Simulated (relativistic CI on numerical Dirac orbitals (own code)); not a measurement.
Calculated levels, Pu80+

Calculated at this level of theory: Dirac-Coulomb-Breit CI, orbitals from a KLI potential per configuration, model QED (radiative potential, 1s self-energy scaled to tabulated hydrogen-like ionisation energies), unscaled Slater integrals (own radial code, finite nucleus).

Configuration list (outside the closed core [Ne]): 3s²3p², 3s²3p3d, 3s3p³, 3s²3d², 3p⁴, 3s3p²3d, 3p²3d², 3s3p3d², 3p³3d, 3s²3d4s, 3s²3d4p, 3s²3p4s, 3s3p3d4s, 3p³4s, 3s²3p4p, 3s3p3d4p. Levels of other configurations are missing.

```
No.     Configuration  Term  J   E (eV)   %  Next component (%)
 41   3s3p²(1D)<2D>3d    ³D  2  2910.19  26               14 ⁵P
 42           3s²3p3d   ¹P°  1  2921.38  61              27 ³P°
 43   3s3p²(3P)<2P>3d    ³F  2  2941.96  24        20 3s²3d² ³F
 44   3s3p²(1D)<2D>3d    ³D  1  2947.09  38               26 ¹P
 45   3s3p²(1D)<2D>3d    ³P  0  2951.05  32        23 3s²3d² ³P
 46            3s²3d²    ³F  2  2997.76  38       16 3s3p²3d ³F
 47            3s²3d²    ³P  0  3032.90  39       30 3s3p²3d ³P
 48   3s3p²(3P)<4P>3d    ⁵D  4  3072.75  46               35 ⁵F
 49   3s3p²(3P)<4P>3d    ³P  2  3101.91  33               16 ⁵P
 50   3s3p²(1D)<2D>3d    ³G  5  3104.62  64               36 ⁵F
 51   3s3p²(3P)<4P>3d    ³F  3  3114.71  38               32 ⁵P
 52  3s3p<3P°>3d²(3F)   ⁵G°  2  3127.07  27              22 ³F°
 53   3s3p²(1D)<2D>3d    ³D  3  3129.36  62               11 ¹F
 54   3s3p²(3P)<4P>3d    ³P  1  3132.13  33               30 ³D
 55   3s3p²(1D)<2D>3d    ³F  4  3134.92  43               32 ¹G
 56   3s3p²(1D)<2D>3d    ¹D  2  3139.95  34               22 ³P
 57   3s3p²(3P)<2P>3d    ³D  3  3148.27  37               20 ³F
 58   3s3p²(3P)<2P>3d    ³F  4  3152.11  51               24 ³G
 59        3p³(2P°)3d   ³P°  0  3152.25  46      18 3s3p3d² ³P°
 60   3s3p²(3P)<4P>3d    ³D  1  3155.31  31               25 ¹P
 61           3s3p3d²   ³G°  3  3158.51  16              13 ³F°
 62  3s3p<3P°>3d²(3F)   ⁵G°  2  3159.52  27              18 ³F°
 63        3p³(2P°)3d   ³D°  1  3163.75  30              23 ³P°
 64           3s3p²3d    ³P  2  3172.72  21               19 ³D
 65   3s3p²(3P)<4P>3d    ³D  1  3173.10  25               24 ³S
 66   3s3p²(3P)<2P>3d    ¹F  3  3173.91  33               29 ³F
 67   3s3p²(3P)<4P>3d    ³P  0  3176.67  52               41 ¹S
 68        3p³(2P°)3d   ³F°  3  3181.14  14              12 ¹F°
 69   3s3p²(3P)<2P>3d    ³D  2  3188.69  33               31 ³P
 70  3s3p<3P°>3d²(1S)   ³P°  0  3220.09  36              34 ⁵D°
```

Energies count from the lowest computed level; ° marks odd parity. Percentages are summed over parent terms; the parents shown are those of the largest component, closed shells are left out there, and <> holds an intermediate term.

The mean weight of the leading LS term, summed over parents, in these 30 levels is 36 %, and that of the leading jj configuration (from the same eigenvectors) 80 %, so the LS labels are nominal.

At this charge energies of transitions that change n are usually good to better than 1 %, and those within a shell (Δn = 0) to a few per cent.

LS names give the leading component of a level, which can be under half, so a name can repeat, a term be missing and a line seem to break the LS rules.

The calculation behind this took 0.53 s of wall time on one thread (processor not recorded).
